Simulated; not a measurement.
Mo XXX, 13 electrons, occupied as [Ne] 3s2 3p1 (the NIST ground configuration). Calculated with a radial shooting solver on a logarithmic mesh with Libxc functionals: scalar-relativistic Kohn-Sham, PW91, spin-polarised, spherical densities, point nucleus; open shells are filled with parallel spins first (spin-orbit coupling, left out, can overturn this in heavy ions).

Unscreened Slater integrals over Kohn-Sham orbitals (hartree). They are taken over the spin-up orbitals.

integral,value
"F0(3p,3p)",2.4987
"F2(3p,3p)",1.2590
"F0(3p,3s)",2.4538
"G1(3p,3s)",1.5887
"F0(3p,2p)",3.3047
"F2(3p,2p)",0.83921
"G0(3p,2p)",0.33506
"G2(3p,2p)",0.36851
"F0(3p,2s)",3.2043
"G1(3p,2s)",0.26580
"F0(3s,3s)",2.4178
"F0(3s,2p)",3.1672
"G1(3s,2p)",0.32754
"F0(3s,2s)",3.0979
"G0(3s,2s)",0.26055
"F0(2p,2p)",6.9246
"F2(2p,2p)",3.2917
"F0(2p,2s)",6.3400
"G1(2p,2s)",3.6032
"F0(2s,2s)",5.9703

Derived for the open shells (J is the average intra-shell exchange parameter used in DFT+U). 3p: J = F2/5 = 0.2518 hartree.

Run time: the calculation behind this took 0.12 s (wall time) on one thread (processor not recorded).
